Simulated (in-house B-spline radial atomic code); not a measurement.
Ionisation energies along the 35-electron series, configuration [Ar] 3d10 4s2 4p5, as differences of self-consistent energies. NIST's values go from ground level to ground level; the uncertainty of those that are theory runs from under 0.1 % in few-electron ions to several per cent in heavy many-electron ones. Computed with a radial B-spline atomic code at the basis-set limit: non-relativistic Hartree-Fock, average of the configuration, point nuclei.

This level leaves out relativity, spin-orbit splitting included, which matters for heavy ions.

```json
{"ion": "Po49+", "configuration after": "[Ar] 3d10 4s2 4p4", "ionisation energy (eV)": "2762.3", "IE/(q+1)² (eV)": "1.1049", "-ε less Coulomb ΔSCF (eV)": "0.57643", "tabulated value (eV)": "2803", "tabulated kind": "tabulated theory", "computed minus tabulated (eV)": "-41"}
{"ion": "At50+", "configuration after": "[Ar] 3d10 4s2 4p4", "ionisation energy (eV)": "2861.5", "IE/(q+1)² (eV)": "1.1002", "-ε less Coulomb ΔSCF (eV)": "0.57701", "tabulated value (eV)": "2905", "tabulated kind": "tabulated theory", "computed minus tabulated (eV)": "-43"}
{"ion": "Rn51+", "configuration after": "[Ar] 3d10 4s2 4p4", "ionisation energy (eV)": "2962.4", "IE/(q+1)² (eV)": "1.0956", "-ε less Coulomb ΔSCF (eV)": "0.57759", "tabulated value (eV)": "3010", "tabulated kind": "tabulated theory", "computed minus tabulated (eV)": "-48"}
{"ion": "Fr52+", "configuration after": "[Ar] 3d10 4s2 4p4", "ionisation energy (eV)": "3065.1", "IE/(q+1)² (eV)": "1.0912", "-ε less Coulomb ΔSCF (eV)": "0.57816", "tabulated value (eV)": "3115", "tabulated kind": "tabulated theory", "computed minus tabulated (eV)": "-50"}
{"ion": "Ra53+", "configuration after": "[Ar] 3d10 4s2 4p4", "ionisation energy (eV)": "3169.4", "IE/(q+1)² (eV)": "1.0869", "-ε less Coulomb ΔSCF (eV)": "0.57873", "tabulated value (eV)": "3224", "tabulated kind": "tabulated theory", "computed minus tabulated (eV)": "-55"}
{"ion": "Ac54+", "configuration after": "[Ar] 3d10 4s2 4p4", "ionisation energy (eV)": "?", "IE/(q+1)² (eV)": "?", "-ε less Coulomb ΔSCF (eV)": "?", "tabulated value (eV)": "?", "tabulated kind": "tabulated theory", "computed minus tabulated (eV)": "?"}
{"ion": "Th55+", "configuration after": "[Ar] 3d10 4s2 4p4", "ionisation energy (eV)": "?", "IE/(q+1)² (eV)": "?", "-ε less Coulomb ΔSCF (eV)": "?", "tabulated value (eV)": "?", "tabulated kind": "tabulated theory", "computed minus tabulated (eV)": "?"}
{"ion": "Pa56+", "configuration after": "[Ar] 3d10 4s2 4p4", "ionisation energy (eV)": "3492.6", "IE/(q+1)² (eV)": "1.075", "-ε less Coulomb ΔSCF (eV)": "0.58038", "tabulated value (eV)": "3558", "tabulated kind": "tabulated theory", "computed minus tabulated (eV)": "-65"}
```

Question: Fill in the row of Ac54+.

Answer: ionisation energy (eV): 3275.4; IE/(q+1)² (eV): 1.0828; -ε less Coulomb ΔSCF (eV): 0.57929; tabulated value (eV): 3334; computed minus tabulated (eV): -59.

Question: Fill in the row of Th55+.

Answer: ionisation energy (eV): 3383.1; IE/(q+1)² (eV): 1.0788; -ε less Coulomb ΔSCF (eV): 0.57984; tabulated value (eV): 3445; computed minus tabulated (eV): -62.

Timing: 16 timed runs behind this needed 0.04 to 0.07 s of wall time each (median 0.07 s), on one thread (processor not recorded).
